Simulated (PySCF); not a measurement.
The same groups moved round the core (styrene silyl+mercapto). Isolated molecules, 0 K electronic values unless said otherwise. One relaxed conformer stands for each flexible species; it need not be the lowest. Strings in code marks are SMILES. All members: neutral, multiplicity 1. Level: ωB97X-D3(BJ)/def2-TZVP // B3LYP-D3(BJ)/def2-SVP (PySCF), beside PBE-D3(BJ)/def2-TZVP // B3LYP-D3(BJ)/def2-SVP (PySCF) at the same geometries. Delta-SCF ions had no search for a lower state.  The removal energy is E(N − 1 electrons) − E(N electrons) at the parent's geometry.

```
species                                                                 vertical ionisation energy (Delta-SCF), PBE (eV)  vertical ionisation energy (Delta-SCF), ωB97X-D3(BJ) (eV)
----------------------------------------------------------------------  ------------------------------------------------  ---------------------------------------------------------
`C=Cc1ccc(S)cc1[SiH3]` (C–C–C–C torsion 16°, C–C–S–H torsion -2°)                                                   7.58                                                       7.99
`C=C([SiH3])c1ccc(S)cc1` (Si–C–C–C torsion -148°, C–C–S–H torsion -2°)                                              7.61                                                       8.05
`C=Cc1ccc(S)c([SiH3])c1` (C–C–C–C torsion 0°, C–C–S–H torsion -24°)                                                 7.61                                                   withheld
`C=Cc1cc([SiH3])cc(S)c1` (C–C–C–C torsion -180°, C–C–S–H torsion 1°)                                                7.83                                                       8.30
`C=Cc1cc(S)ccc1[SiH3]` (C–C–C–C torsion -23°, C–C–S–H torsion 2°)                                                   7.83                                                       8.30
`C=C(S)c1ccc([SiH3])cc1` (C–C–S–H torsion -11°, S–C–C–C torsion -38°)                                               7.88                                                       8.40
`C=C(S)c1cccc([SiH3])c1` (C–C–S–H torsion 11°, S–C–C–C torsion 39°)                                                 7.93                                                       8.41
`C=Cc1cc([SiH3])ccc1S` (C–C–C–C torsion 34°, C–C–S–H torsion 38°)                                                   7.93                                                       8.41
```

Fit y = a + b·x, y being the vertical ionisation energy (Delta-SCF) at the first level, to the 7 complete rows by least squares, with x = the PBE value in eV. Give a, b and the rms residual, and predict the withheld value.

Means of the 7 rows: x̄ = 7.7986, ȳ = 8.2657 eV. Σ(x − x̄)² = 0.12649 and Σ(x − x̄)(y − ȳ) = 0.15196, so b = 1.201 and a = ȳ − b·x̄ = -1.100 eV. The rms residual is 0.017 eV. At x = 7.61 the line gives 8.04 eV. The run for `C=Cc1ccc(S)c([SiH3])c1` (C–C–C–C torsion 0°, C–C–S–H torsion -24°) gave 8.04 eV, so the line is off by 0.00 eV, within twice the rms residual.

Codes: PySCF.
